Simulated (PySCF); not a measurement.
B(H)3(HOMe) (CH7BO), SMILES B.CO (of its parts, which are bonded in the computed structure), neutral, multiplicity 1. Geometry: PBE-D3(BJ)/def2-TZVP.

All values below come from PBE-D3(BJ)/def2-TZVP (PySCF 2.14.0).

Harmonic wavenumbers (cm⁻¹): 144, 197, 283, 519, 625, 872, 917, 984, 1091, 1130, 1140, 1144, 1158, 1318, 1413, 1430, 1453, 2395, 2468, 2501, 2984, 3070, 3107, 3677. Rotational constants (GHz): 30.83, 8.539, 7.539; symmetry number 1.

**Question.** Work out the zero-point energy and the ideal-gas rigid-rotor harmonic-oscillator thermochemistry at 298.15 K and 1 atm.

**Answer.** ZPE = ½ Σ hcν = ½ × 36022 cm⁻¹ = 215.46 kJ/mol. H − E(el) = 231.44 kJ/mol. Entropy in J/(mol K): translation 156.46, rotation 94.60, vibration 34.23, total 285.29. G − E(el) = 146.38 kJ/mol. Cp = 78.26 J/(mol K). Modes under 150 cm⁻¹ make the vibrational entropy uncertain.
